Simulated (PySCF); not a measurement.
**Static response to an electric field**

Species: C3H13NSi2.
Geometry (GFN2-xTB, Å), atoms numbered from 1 in this order:
```xyz
19
C3H13NSi2 angstrom
C     -2.3904    0.8421    0.2556
C     -2.4005   -0.6817    0.2320
Si    -0.7885   -1.4258   -0.4696
Si     1.0443   -0.7242    0.7356
N      1.8385    0.4563   -0.2316
C      3.0781    1.0867    0.1473
H     -3.3197    1.2349    0.6672
H     -1.5673    1.2117    0.8658
H     -2.2744    1.2407   -0.7507
H     -2.5585   -1.0510    1.2472
H     -3.2557   -1.0226   -0.3541
H     -0.9502   -2.8855   -0.4090
H     -0.7641   -1.0854   -1.9031
H      2.0773   -1.7444    0.9684
H      0.7022   -0.2354    2.0937
H      1.2802    1.0610   -0.8148
H      3.6312    1.3996   -0.7408
H      2.9264    1.9641    0.7867
H      3.6813    0.3680    0.6970
```

Level: wB97X-D/def2-SVPD (PySCF), static field, nuclei fixed, core orbitals frozen in the response. The polarisability tensor in these axes (au):

```
x   115.26   4.96   2.94
y     4.96  97.74   2.03
z     2.94   2.03  90.85
```

Problem. Diagonalise the tensor; give its mean and Δα, where Δα² is half the sum of the squared differences of the eigenvalues.

Solution. Principal values 90.19, 96.67 and 117.00 au; mean 101.28 au = 15.01 Å³ = 16.70 × 10⁻⁴⁰ C²·m²/J; Δα = 24.23 au (24 % of the mean).

Problem. What is the dipole moment, and where does it point?

Solution. (-0.31, 1.28, -0.03) D, 1.31 D in size, pointing from the negative to the positive side. Measured along this direction, the outermost atoms are H12 at the negative end and H7 at the positive end.

Problem. Find the Langevin capture rate constant for O2+ (31.990 u) meeting this molecule (119.059 u), k = 2.342 × 10⁻⁹ cm³/s × √(α in Å³ / reduced mass in u).

Solution. The reduced mass is 25.21 u, so k = 1.81 × 10⁻⁹ cm³/s. The formula leaves out the permanent dipole, which adds to the capture rate.

Problem. Traceless (Buckingham) quadrupole moment about the centre of nuclear charge: eigenvalues?

Solution. -4.33, -0.09, 4.42 D·Å. The values depend on the origin, since the dipole doesn't vanish. The electronic extent ⟨r²⟩ about the same centre is 1374 bohr², a root-mean-square distance of 2.41 Å for the 66 electrons.

Problem. What depolarisation ratio follows for Rayleigh scattering of linearly polarised light, taking the static tensor?

Solution. ρ = 3Δα²/(45ᾱ² + 4Δα²) = 1761.1/(461627 + 2348.1) = 0.0038.

The structure is a single GFN2-xTB conformer in the gas phase; no vibrational or solvent corrections.

Time and hardware: the TDDFT wB97X-D/def2-SVPD run behind this (19 atoms in its input) needed 44 s of wall time on one thread of Intel Xeon 6975P-C, with a peak memory of 1 GiB. The host was shared with other jobs.
